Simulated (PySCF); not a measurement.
Members of one family of related compounds. Computed, not measured: TDDFT PBE0/def2-SVPD, vertical, gas phase, core orbitals frozen in the response in PySCF 2.14.0, density-fitted response routines. Geometries: GFN2-xTB; one conformer of each isolated species. Triplets are in the Tamm–Dancoff approximation. 'Strongest' means the level of largest summed f among the lowest 8 singlets; it needn't be the same kind of state in each.

**Question.** Rank by computed lowest singlet excitation energy, highest first.
A. `C(CS[SiH2]C)#CC`
B. `C/C=C\C[SiH2]C`
C. `C#CC[SiH2]C`
D. `C[SiH2]CC#CC=O`
E. `CC#CC[SiH2][SiH3]`

**Answer.** C (6.52 eV), B (6.27 eV), E (5.88 eV), A (5.26 eV), D (3.83 eV).

```tsv
SMILES	S1 (eV)	gap (eV)	first f ≥ 0.01 (nm)	f (strongest)	T1 (eV)	LUMO (eV)	S1 mainly
C#CC[SiH2]C	6.52	7.94	183	0.04	5.38	0.55	H→L+2 (32%)
C/C=C\C[SiH2]C	6.27	7.14	198	0.25	4.27	0.44	H→L+1 (48%)
CC#CC[SiH2][SiH3]	5.88	6.96	193	0.04	5.34	-0.02	H→L (95%)
CC#CCS[SiH2]C	5.26	6.70	210	0.05	4.76	-0.02	H→L (94%)
C[SiH2]CC#CC=O	3.83	5.97	231	0.31	3.22	-1.77	H→L (98%)
```

H and L stand for HOMO and LUMO.

Cost: 5 timed runs behind this (TDDFT PBE0/def2-SVPD; inputs of 13 to 18 atoms) needed 52 to 93 s of wall time each (median 62 s), on one thread of various Arm Neoverse and Intel Xeon processors. The hosts were shared, so the times are rough.
